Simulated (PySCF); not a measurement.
Numbering as in the mapped SMILES `[CH3:1][S:2][GeH2:3][CH:4]([F:5])[F:6]`. Each H is labelled by its parent atom.

Geometry: PBE0-D3(BJ)/def2-SVP; GIAO absolute shieldings from PySCF 2.14.0 with density-fitted response routines, gas phase, non-relativistic, averaged over equivalent atoms.

At PBE0/pcSseg-1 (163 basis functions, 33 s wall time on 1 thread of an Arm Neoverse V1, shared host):
| atoms | σ (ppm) |
| --- | --- |
| C4 | 60.4 |
| C1 | 169.5 |
| S2 | 712.2 |
| Ge3 | 1415.4 |
| F5/F6 | 315.9 |
| H(C4) | 25.05 |
| H(Ge3) | 26.43 |
| H(C1) | 29.29 |

Q: What do these become at HF/pcSseg-2?

A: 
| atoms | σ at HF/pcSseg-2 | change |
| --- | --- | --- |
| C4 | 80.1 | +19.7 |
| C1 | 178.8 | +9.3 |
| S2 | 759.7 | +47.5 |
| Ge3 | 1580.9 | +165.5 |
| F5/F6 | 361.7 | +45.8 |
| H(C4) | 26.14 | +1.09 |
| H(Ge3) | 27.22 | +0.79 |
| H(C1) | 29.68 | +0.39 |

The largest change is at Ge3 (germanium bonded to C, S, 2 H). Cost: 334 basis functions, 50 s wall time on 1 thread of an Arm Neoverse V1, shared host.

Relativistic effects, spin–orbit coupling among them, are left out; they matter for Ge and for the light atoms bonded to it.
